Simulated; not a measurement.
Values are calculated unless marked as measured or tabulated.
Nd3+, configuration [Xe] 4f3 (the NIST ground configuration).

Code: a radial shooting solver on a logarithmic mesh with Libxc functionals. Model: scalar-relativistic Kohn-Sham, PBE, spin-polarised, spherical densities, point nucleus; open shells are filled with parallel spins first (spin-orbit coupling, left out, can overturn this in heavy ions).

Energy parts (eV):
part                      energy
total                 -261844.56
kinetic                278708.20
electron-nucleus      -634264.39
Hartree                 99732.24
exchange-correlation    -6020.62

Orbitals (lengths in bohr, moments of r in powers of bohr; <r^-3> diverges for s and p1/2; r(max) is where P^2 peaks; r(90%) holds 90 % of the orbital's charge):
\begin{tabular}{lrrrrrr}
orbital & occ. & eigenvalue (eV) & r(max) & <r> & <r^-3> & r(90%) \\ \hline
1s up & 1 & -43433.73 & 0.01510 & 0.02363 & - & 0.0426 \\
1s down & 1 & -43433.73 & 0.01510 & 0.02363 & - & 0.0426 \\
2s up & 1 & -7050.720 & 0.08549 & 0.1010 & - & 0.156 \\
2s down & 1 & -7050.712 & 0.08549 & 0.1010 & - & 0.156 \\
2p up & 3 & -6305.745 & 0.06892 & 0.08880 & 9016 & 0.145 \\
2p down & 3 & -6305.740 & 0.06892 & 0.08880 & 9016 & 0.145 \\
3s up & 1 & -1554.732 & 0.2438 & 0.2664 & - & 0.391 \\
3s down & 1 & -1553.826 & 0.2437 & 0.2663 & - & 0.391 \\
3p up & 3 & -1319.831 & 0.2388 & 0.2646 & 1835 & 0.396 \\
3p down & 3 & -1318.930 & 0.2387 & 0.2644 & 1837 & 0.396 \\
3d up & 5 & -993.9605 & 0.1961 & 0.2418 & 250.3 & 0.378 \\
3d down & 5 & -993.2640 & 0.1961 & 0.2417 & 250.6 & 0.377 \\
4s up & 1 & -334.7979 & 0.5649 & 0.6064 & - & 0.871 \\
4s down & 1 & -332.3672 & 0.5647 & 0.6063 & - & 0.870 \\
4p up & 3 & -257.7313 & 0.5895 & 0.6417 & 401.1 & 0.933 \\
4p down & 3 & -255.2896 & 0.5892 & 0.6416 & 401.1 & 0.932 \\
4d up & 5 & -148.1467 & 0.6175 & 0.7032 & 45.34 & 1.06 \\
4d down & 5 & -145.6997 & 0.6171 & 0.7034 & 45.32 & 1.06 \\
4f up & 3 & -31.6929 & 0.6501 & 0.9647 & 5.578 & 1.64 \\
4f down & 0 & -29.5072 & 0.6509 & 0.9862 & 5.460 & 1.69 \\
5s up & 1 & -68.0578 & 1.301 & 1.431 & - & 2.05 \\
5s down & 1 & -66.6437 & 1.308 & 1.442 & - & 2.07 \\
5p up & 3 & -48.5163 & 1.459 & 1.637 & 60.82 & 2.37 \\
5p down & 3 & -47.4445 & 1.471 & 1.654 & 58.69 & 2.40 \\
5d up & 0 & -24.3552 & 1.907 & 2.253 & 4.188 & 3.36 \\
5d down & 0 & -23.8244 & 1.932 & 2.287 & 3.974 & 3.41 \\
6s up & 0 & -21.4543 & 3.052 & 3.261 & - & 4.59 \\
6s down & 0 & -21.1707 & 3.078 & 3.287 & - & 4.63 \\
6p up & 0 & -16.5743 & 3.552 & 3.798 & 11.90 & 5.37 \\
\end{tabular}

The highest occupied level is 4f up at -31.693 eV. The density falls to 0.001 e/bohr^3 at r = 3.38 bohr. Spin moment in Bohr magnetons: 3.

Time and hardware: the calculation behind this took 0.28 s of wall time on one thread (processor not recorded).
